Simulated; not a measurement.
Energy profile

The step: C₂H₆Zn ([CH3][Zn][CH3]) + H₂O → CH₄OZn ([CH3][Zn][OH]) + CH₄; bonds formed: Zn1–O5, C2–H4; bonds broken: Zn1–C2, H4–O5 (atoms numbered as in the saddle structure below).

```
atom    x (Å)    y (Å)    z (Å)
 Zn1  -0.2743  -0.2570  -0.2457
  C2   0.6986   1.2258   1.0605
  C3  -0.3158  -2.1817  -0.5170
  H4  -0.1534   1.5773  -0.0238
  O5  -1.0082   1.4866  -0.9071
  H6   1.7128   0.8374   0.9225
  H7   0.8097   2.3064   1.2048
  H8   0.3033   0.8413   2.0058
  H9   0.3820  -2.4701  -1.3069
 H10  -1.3158  -2.5033  -0.8154
 H11  -0.0367  -2.7154   0.3934
 H12  -0.8023   1.8526  -1.7712
```

Electronic energies by CCSD(T) at an estimated basis limit (MP2 extrapolated from triple and quadruple zeta, plus CCSD(T) − MP2 in triple zeta), on PBE0-D4/def2-TZVP structures; C₂H₈OZn, singlet; no counterpoise correction. Computed with an electronic-structure code (basis: def2-TZVPP and def2-QZVPP); correlated methods freeze the cores. The 3s and 3p shells of Cu and Zn are frozen; filled d shells are correlated. Extrapolation: Hartree–Fock as exp(−7.88 √X), correlation as X^−2.97.

(1) Give the profile in eV, counted from the separated reactants. (An estimate is asked for; the value comes from the calculation.)

No T1 diagnostic of these runs exceeds 0.016.

Results:

(1) The calculation gives:
| point | eV |
| --- | --- |
| separated: C₂H₆Zn (linked as [CH3][Zn][CH3]; Zn1, C2, C3, H6, H7, H8, H9, H10, H11; singlet) + H₂O (H4, O5, H12; singlet) | 0.000 |
| start structure | -0.248 |
| saddle | 0.833 |
| end structure | -0.817 |
| separated: CH₄OZn (linked as [CH3][Zn][OH]; Zn1, C3, O5, H9, H10, H11, H12; singlet) + CH₄ (C2, H4, H6, H7, H8; singlet) | -0.726 |

The step is the kind of ligand exchange by which a precursor binds to a hydroxyl group, or is hydrolysed, in atomic layer deposition of oxides.

For scale, one of the runs: CCSD(T)/def2-TZVPP, 269 basis functions, launched by `dft run in.yaml --threads 8 --pin off --events-out ev --progress --plain --max-ram 19148MiB`. Hardware: 8 CPU threads of an Arm Neoverse V1, shared host. Wall time 2.3 min; peak host memory 7.1 GiB.
